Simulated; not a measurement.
Two isomers of CH7BOSi: A = `BOC[SiH3]`, B = `OBC[SiH3]`.

Calculated with an electronic-structure code (gas phase, PBE0-D4/def2-TZVP geometries, no zero-point term in ΔE). CCSD(T)/CBS adds triple-zeta CCSD(T) − MP2 to the extrapolated MP2 energy (def2 sets, frozen cores). DFT in def2-TZVPP. B3LYP here is the variant with VWN-RPA as its local correlation; programs differ in this. Each species was taken in one conformer, which may not be the lowest.

**Question.** Which isomer does CCSD(T)/CBS put lower? Give the gap. (Estimate.)

**Answer.** The program gave: B, by 128.2 kJ/mol.

**Question.** Give E(B) − E(A) in kJ/mol with B3LYP-D4, BLYP-D4, B3LYP, HF/def2-TZVPP, MP2/def2-TZVPP, CCSD(T)/def2-SVP, r2SCAN-D4. (Best estimate.)

**Answer.** Computed: B3LYP-D4 -119.4, BLYP-D4 -114.4, B3LYP -119.0, HF/def2-TZVPP -117.4, MP2/def2-TZVPP -134.2, CCSD(T)/def2-SVP -121.0, r2SCAN-D4 -131.0. None reverses the order clearly.

**Question.** Does the order hold for the free energy at 298.15 K (harmonic terms from PBE0-D4)? (Best estimate.)

**Answer.** The calculation gave: Yes: G(B) − G(A) = -125.0 kJ/mol, for one conformer each.

Largest T1 diagnostic: 0.014.

At CCSD(T), def2-SVP lies +7.2 kJ/mol from the extrapolated value and def2-TZVPP +1.7 kJ/mol. In def2-TZVPP, CCSD(T) changes the Hartree–Fock value by −9.1 kJ/mol (the triples alone add −0.1 kJ/mol) and MP2 changes it by −16.8 kJ/mol.

Wall times of runs on species here (11 atoms): BLYP-D4/def2-TZVPP single point (2 runs), 2.8 to 2.9 s each; CCSD(T)/def2-SVP single point (2 runs), 4.2 to 4.3 s each; PBE0-D4/def2-TZVP relaxation (2 runs), 38 s to 2.3 min each; CCSD(T)/def2-TZVPP single point (2 runs), 3.9 to 7.7 min each. They ran on 2 threads of Arm Neoverse V1 or Intel Xeon Platinum 8259CL. The hosts were shared, so the times are rough. The program was a development build.
